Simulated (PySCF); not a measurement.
# Ionisation energy of At⁺ by level of theory

At⁺ [Xe] 4f14 5d10 6s2 6p4 (3P) → At²⁺ [Xe] 4f14 5d10 6s2 6p3 (4S), as a difference of total energies. All numbers are calculated (PySCF 2.14, scalar relativity through the core potential, in def2-QZVPPD with the def2 core potential (60 electrons) (8s7p5d4f1g, 91 functions)). Correlated levels: valence: 5s2 5p6 5d10 frozen. The calculations carry no spin-orbit coupling.

```tsv
method	ionisation energy (eV)
UHF	16.644
MP2 (valence)	17.370
SCS-MP2 (valence)	17.451
CCSD (valence)	17.501
CCSD(T) (valence)	17.532
```

**Question.** How much does correlation contribute at CCSD(T) (valence)?

**Answer.** 17.532 − (16.644) = 0.888 eV, measured against UHF.

Spin-orbit coupling is strong in these open shells (close to jj coupling). The scalar numbers leave it out and a first-order estimate fails, so it can dominate the gap to the real levels.

Errors of the correlated levels include the incompleteness of this basis and the frozen core.

For comparison: 17.88 ± 0.02 eV (semi-empirical (NIST evaluation); NIST Atomic Spectra Database, ionization energies).
